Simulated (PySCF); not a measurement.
A geometry optimisation, step by step.

Species: Pt(allyl)I(PH3), C3H8IPPt (singlet state).
Bonds: Pt1–C2, Pt1–C3, Pt1–C4, Pt1–I10, Pt1–P11, C2–C3, C3–C4. Hydrogens: H5, H6 on C2; H7 on C3; H8, H9 on C4; H12, H13, H14 on P11.

Method: PBE0-D3(BJ)/def2-SVP geometry optimisation, gas phase, def2 core potentials past Kr in PySCF; density fitting, grid level 1; the optimiser is geomeTRIC in internal coordinates, started from a GFN2-xTB structure with every atom displaced at random (about 0.03 Å). The frame can shift and turn from step to step; on so coarse a grid that alone can change the energy by a few meV, and forces under 0.02 eV/Å are noise.

Step 0: E = -23867.5003 eV, largest atomic force 11.435 eV/Å
```
atom  x, y, z in Å  |  force x, y, z in eV/Å
Pt1     0.394   -0.074   -0.380   -1.091   0.246  -0.742
C2      1.638    0.303    1.225    0.413   0.051   0.321
C3      0.512   -0.479    1.637    9.104  -3.619   2.215
C4     -0.632    0.030    1.441  -11.177   2.329   0.630
H5      1.594    1.383    1.308   -0.082   0.509   0.148
H6      2.647   -0.071    1.296    0.427  -0.453  -0.049
H7      0.755   -1.521    1.935   -0.602   0.369  -0.115
H8     -0.875    1.104    1.580    0.389  -0.283  -0.161
H9     -1.581   -0.596    1.747    1.670   0.981  -0.940
I10     2.078    0.354   -2.230    0.918   0.171  -1.037
P11    -1.292   -0.136   -1.951   -0.133   0.947  -0.679
H12    -1.017   -0.936   -3.051    0.051  -0.535  -0.517
H13    -1.591    1.055   -2.736    0.408  -0.423   0.603
H14    -2.649   -0.461   -1.778   -0.295  -0.292   0.325
```

Step 1: E = -23868.4652 eV, largest atomic force 2.080 eV/Å
```
atom  x, y, z in Å  |  force x, y, z in eV/Å
Pt1     0.384   -0.045   -0.393   -0.270   0.303  -0.351
C2      1.689    0.298    1.251   -0.520   0.209   0.306
C3      0.544   -0.465    1.674    2.051  -0.183   0.293
C4     -0.735    0.036    1.466   -1.234   0.463  -0.138
H5      1.664    1.390    1.367    0.007  -0.020  -0.080
H6      2.698   -0.123    1.294   -0.154  -0.196  -0.056
H7      0.749   -1.502    1.957   -0.390  -0.144  -0.068
H8     -0.985    1.097    1.588    0.338   0.085  -0.055
H9     -1.616   -0.582    1.674    0.157  -0.292  -0.164
I10     2.201    0.398   -2.349   -0.382  -0.133   0.309
P11    -1.307   -0.139   -1.975    0.268  -0.118  -0.309
H12    -1.071   -0.973   -3.101   -0.054  -0.019   0.099
H13    -1.569    1.054   -2.690    0.064   0.101   0.068
H14    -2.665   -0.487   -1.720    0.120  -0.055   0.147
```

Step 2: E = -23868.5661 eV, largest atomic force 0.557 eV/Å
```
atom  x, y, z in Å  |  force x, y, z in eV/Å
Pt1     0.370   -0.028   -0.394   -0.336   0.166   0.024
C2      1.674    0.308    1.262    0.036   0.054   0.212
C3      0.557   -0.471    1.678    0.530   0.156   0.071
C4     -0.741    0.045    1.464   -0.155   0.126  -0.144
H5      1.663    1.401    1.373   -0.059  -0.077  -0.016
H6      2.674   -0.133    1.284   -0.052  -0.072  -0.063
H7      0.722   -1.524    1.932   -0.167  -0.050  -0.045
H8     -0.956    1.112    1.595    0.146   0.025   0.010
H9     -1.608   -0.592    1.637   -0.078  -0.228  -0.030
I10     2.134    0.391   -2.335   -0.016  -0.046  -0.010
P11    -1.283   -0.139   -1.985    0.153  -0.124  -0.139
H12    -1.060   -0.981   -3.106   -0.026   0.017   0.079
H13    -1.541    1.069   -2.676   -0.013   0.052   0.006
H14    -2.626   -0.503   -1.687    0.037   0.000   0.046
```

Step 3: E = -23868.5858 eV, largest atomic force 0.222 eV/Å
```
atom  x, y, z in Å  |  force x, y, z in eV/Å
Pt1     0.358   -0.009   -0.393   -0.178   0.105   0.081
C2      1.676    0.311    1.273    0.131  -0.003   0.125
C3      0.562   -0.464    1.679   -0.110   0.008   0.005
C4     -0.746    0.050    1.458    0.078  -0.082  -0.086
H5      1.669    1.400    1.393   -0.022   0.000  -0.021
H6      2.667   -0.150    1.273   -0.013  -0.003  -0.036
H7      0.695   -1.526    1.909   -0.009  -0.025  -0.024
H8     -0.943    1.118    1.604   -0.023   0.002   0.029
H9     -1.607   -0.611    1.611    0.078   0.043   0.001
I10     2.115    0.389   -2.340    0.056  -0.024  -0.059
P11    -1.271   -0.135   -1.989    0.050  -0.011  -0.018
H12    -1.053   -0.985   -3.100    0.000  -0.007   0.012
H13    -1.538    1.076   -2.673   -0.025  -0.016  -0.006
H14    -2.603   -0.508   -1.663   -0.012   0.010  -0.004
```

Step 4: E = -23868.5896 eV, largest atomic force 0.161 eV/Å
```
atom  x, y, z in Å  |  force x, y, z in eV/Å
Pt1     0.353    0.003   -0.391   -0.067   0.097   0.036
C2      1.678    0.308    1.281    0.077  -0.050   0.075
C3      0.561   -0.465    1.678   -0.119  -0.010  -0.025
C4     -0.746    0.053    1.457    0.148  -0.012  -0.063
H5      1.675    1.397    1.404   -0.018   0.005  -0.013
H6      2.666   -0.159    1.268    0.007   0.009  -0.022
H7      0.684   -1.533    1.894    0.029   0.005  -0.013
H8     -0.941    1.120    1.616   -0.041  -0.010   0.026
H9     -1.601   -0.612    1.604   -0.029   0.006   0.021
I10     2.115    0.388   -2.346    0.020  -0.026  -0.016
P11    -1.270   -0.129   -1.990    0.016   0.004   0.016
H12    -1.048   -0.984   -3.095    0.005  -0.012  -0.001
H13    -1.546    1.078   -2.678   -0.013  -0.012  -0.013
H14    -2.600   -0.507   -1.660   -0.012   0.007  -0.009
```

Step 5: E = -23868.5923 eV, largest atomic force 0.084 eV/Å
```
atom  x, y, z in Å  |  force x, y, z in eV/Å
Pt1     0.346    0.020   -0.388    0.030   0.075  -0.020
C2      1.684    0.299    1.290   -0.010  -0.052   0.009
C3      0.561   -0.471    1.674   -0.033  -0.040  -0.032
C4     -0.743    0.056    1.457    0.043  -0.001  -0.004
H5      1.685    1.387    1.419   -0.004   0.005  -0.005
H6      2.667   -0.176    1.260    0.012   0.014  -0.002
H7      0.676   -1.543    1.870    0.035   0.011   0.004
H8     -0.939    1.119    1.638   -0.028  -0.009   0.015
H9     -1.598   -0.610    1.600   -0.026   0.022   0.012
I10     2.114    0.384   -2.350   -0.009  -0.022   0.017
P11    -1.271   -0.115   -1.989   -0.019   0.005   0.024
H12    -1.041   -0.979   -3.086    0.003  -0.009  -0.001
H13    -1.560    1.082   -2.689    0.007  -0.001  -0.012
H14    -2.601   -0.498   -1.660   -0.002   0.002  -0.004
```

Step 6: E = -23868.5932 eV, largest atomic force 0.074 eV/Å
```
atom  x, y, z in Å  |  force x, y, z in eV/Å
Pt1     0.342    0.032   -0.387    0.046   0.051  -0.027
C2      1.687    0.289    1.292   -0.033  -0.025  -0.024
C3      0.560   -0.478    1.669    0.022  -0.039  -0.020
C4     -0.740    0.057    1.459   -0.014   0.005   0.024
H5      1.692    1.377    1.426    0.002   0.001   0.003
H6      2.668   -0.190    1.252    0.011   0.011   0.006
H7      0.674   -1.553    1.853    0.014   0.007   0.009
H8     -0.936    1.118    1.656   -0.001  -0.002   0.002
H9     -1.599   -0.605    1.600   -0.026   0.005   0.002
I10     2.113    0.379   -2.351   -0.009  -0.015   0.017
P11    -1.274   -0.101   -1.988   -0.027   0.001   0.012
H12    -1.038   -0.972   -3.079   -0.001  -0.004   0.002
H13    -1.566    1.090   -2.697    0.015   0.002  -0.007
H14    -2.604   -0.487   -1.662    0.002   0.004   0.001
```

Step 7: E = -23868.5935 eV, largest atomic force 0.056 eV/Å
```
atom  x, y, z in Å  |  force x, y, z in eV/Å
Pt1     0.340    0.040   -0.387    0.031   0.023  -0.013
C2      1.690    0.277    1.292   -0.029   0.001  -0.037
C3      0.560   -0.488    1.663    0.036  -0.022  -0.006
C4     -0.738    0.057    1.461   -0.045  -0.009   0.032
H5      1.698    1.364    1.431    0.002  -0.004   0.011
H6      2.670   -0.203    1.245    0.005   0.005   0.007
H7      0.673   -1.564    1.838   -0.007   0.000   0.008
H8     -0.929    1.116    1.673    0.019   0.005  -0.007
H9     -1.601   -0.600    1.600   -0.003   0.000  -0.007
I10     2.113    0.372   -2.350   -0.002  -0.008   0.008
P11    -1.279   -0.086   -1.987   -0.016  -0.005   0.002
H12    -1.041   -0.961   -3.074   -0.006  -0.001   0.003
H13    -1.567    1.102   -2.702    0.013   0.004  -0.003
H14    -2.609   -0.470   -1.661    0.001   0.009   0.004
```

Step 8: E = -23868.5935 eV, largest atomic force 0.046 eV/Å
```
atom  x, y, z in Å  |  force x, y, z in eV/Å
Pt1     0.339    0.046   -0.388    0.006  -0.005   0.005
C2      1.692    0.263    1.289   -0.013   0.019  -0.032
C3      0.560   -0.500    1.657    0.021  -0.001   0.005
C4     -0.735    0.055    1.464   -0.036  -0.015   0.026
H5      1.704    1.349    1.436    0.002  -0.006   0.014
H6      2.671   -0.219    1.238    0.001  -0.001   0.003
H7      0.670   -1.578    1.825   -0.019  -0.005   0.003
H8     -0.917    1.114    1.687    0.025   0.007  -0.012
H9     -1.605   -0.595    1.600    0.011  -0.006  -0.010
I10     2.114    0.363   -2.349    0.004   0.000  -0.003
P11    -1.284   -0.069   -1.985    0.001  -0.006  -0.006
H12    -1.051   -0.948   -3.069   -0.009   0.000   0.003
H13    -1.563    1.119   -2.704    0.007   0.003  -0.001
H14    -2.615   -0.445   -1.657   -0.002   0.014   0.003
```

Step 9: E = -23868.5937 eV, largest atomic force 0.025 eV/Å
```
atom  x, y, z in Å  |  force x, y, z in eV/Å
Pt1     0.340    0.046   -0.389   -0.009  -0.015   0.012
C2      1.694    0.254    1.287    0.000   0.019  -0.016
C3      0.560   -0.508    1.654    0.000   0.008   0.007
C4     -0.734    0.054    1.466   -0.010  -0.013   0.012
H5      1.708    1.340    1.439    0.001  -0.006   0.012
H6      2.671   -0.229    1.236   -0.001  -0.003  -0.001
H7      0.666   -1.585    1.821   -0.016  -0.006  -0.001
H8     -0.909    1.113    1.690    0.016   0.006  -0.009
H9     -1.607   -0.593    1.599    0.013  -0.005  -0.007
I10     2.116    0.358   -2.349    0.005   0.002  -0.007
P11    -1.286   -0.059   -1.984    0.012  -0.003  -0.007
H12    -1.062   -0.939   -3.069   -0.009   0.000   0.003
H13    -1.558    1.132   -2.702    0.002   0.002  -0.001
H14    -2.620   -0.426   -1.654   -0.004   0.015   0.002
```

Question: Summarise the path.

Answer: The energy falls by 25.21 kcal/mol from step 0 to step 9; nine tenths of that is first reached at step 2. It falls at every step. The largest force goes from 11.435 to 0.025 eV/Å. Among the bonds C3–C4 changes most, from 1.267 to 1.423 Å; the atoms move by 0.106 Å rms after alignment.

Question: Follow the three bonds and two angles with the largest change from start to end.

Answer: 
| step | E above end (kcal/mol) | largest force (eV/Å) | C3–C4 (Å) | Pt1–I10 (Å) | Pt1–C2 (Å) | C4–C3–H7 (°) | Pt1–P11–H14 (°) |
| --- | --- | --- | --- | --- | --- | --- | --- |
| 0 | 25.21 | 11.435 | 1.267 | 2.538 | 2.066 | 128.0 | 128.9 |
| 1 | 2.96 | 2.080 | 1.389 | 2.706 | 2.128 | 123.5 | 125.7 |
| 2 | 0.64 | 0.557 | 1.412 | 2.656 | 2.136 | 121.6 | 123.1 |
| 3 | 0.18 | 0.222 | 1.422 | 2.652 | 2.148 | 119.7 | 121.5 |
| 4 | 0.09 | 0.161 | 1.423 | 2.660 | 2.155 | 119.2 | 121.2 |
| 5 | 0.03 | 0.084 | 1.422 | 2.666 | 2.164 | 119.1 | 121.1 |
| 6 | 0.01 | 0.074 | 1.422 | 2.667 | 2.167 | 119.3 | 121.2 |
| 7 | 0.00 | 0.056 | 1.422 | 2.665 | 2.167 | 119.5 | 121.2 |
| 8 | 0.00 | 0.046 | 1.423 | 2.664 | 2.166 | 119.7 | 121.2 |
| 9 | 0.00 | 0.025 | 1.423 | 2.663 | 2.164 | 119.7 | 121.3 |

The cost below is that of the whole optimisation. The run took 5.1 min on one thread, Arm Neoverse N1 (aarch64), on a shared host, and the process peaked at 0.64 GiB of memory.
